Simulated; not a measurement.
Ru(dmbd)(CO)3 (C9H10O3Ru), relaxed as a singlet with RKS PBE-D4/def2-SVP, starting from the GFN2-xTB geometry. Force threshold 0.03 eV/Å.

In the def2 sets Ru takes a core potential; there is no spin–orbit coupling.

Start:

```xyz
23

Ru   -0.126   -0.946    0.942
C     1.780   -0.166    0.250
C     0.762    0.292   -0.676
C     0.902    0.087   -2.161
C    -0.326    1.001   -0.110
C    -1.420    1.599   -0.954
C    -0.293    1.185    1.329
H     2.568   -0.760   -0.216
H     1.239    1.023   -2.614
H     1.644   -0.679   -2.377
H    -0.037   -0.195   -2.637
H    -1.040    2.507   -1.428
H    -2.276    1.871   -0.339
H    -1.759    0.927   -1.741
H    -1.177    1.681    1.732
H     2.222    0.589    0.903
H     0.609    1.641    1.741
C    -1.980   -1.186    1.140
O    -3.111   -1.265    1.304
C     0.477   -1.403    2.678
O     0.831   -1.689    3.727
C     0.139   -2.569    0.030
O     0.373   -3.545   -0.524
```

```
step  energy (eV)  largest force component (eV/Å)  SCF passes
   1  -18193.9442                           1.677          26
   2  -18194.2056                           0.446          22
   3  -18194.2262                           0.218          23
   4  -18194.2321                           0.083          23
   5  -18194.2338                           0.047          23
   6  -18194.2347                           0.053          23
   7  -18194.2351                           0.046          24
   8  -18194.2352                           0.012          25
```

Force components are those of the run's own axes.

End:

```
atom   x (Å)   y (Å)   z (Å)
 Ru1  -0.115  -0.887   0.892
  C2   1.835  -0.080   0.242
  C3   0.817   0.364  -0.692
  C4   0.905   0.044  -2.162
  C5  -0.290   1.086  -0.115
  C6  -1.454   1.583  -0.934
  C7  -0.242   1.275   1.322
  H8   2.602  -0.764  -0.156
  H9   1.387   0.889  -2.700
 H10   1.533  -0.852  -2.332
 H11  -0.083  -0.131  -2.628
 H12  -1.220   2.590  -1.343
 H13  -2.360   1.688  -0.307
 H14  -1.698   0.923  -1.788
 H15  -1.149   1.683   1.796
 H16   2.214   0.611   1.012
 H17   0.694   1.602   1.803
 C18  -1.993  -1.168   1.099
 O19  -3.140  -1.303   1.226
 C20   0.464  -1.393   2.638
 O21   0.850  -1.650   3.702
 C22   0.133  -2.555  -0.006
 O23   0.312  -3.555  -0.570
```

By distances, no bond broke or formed. The bond that changes most is Ru1–C7, from 2.17 to 2.21 Å (atoms count from 1).

No frequencies were taken in this run, so the end may be a saddle point.

Hardware: 4 threads of Arm Neoverse V1 on a shared host. Wall time 38 s.
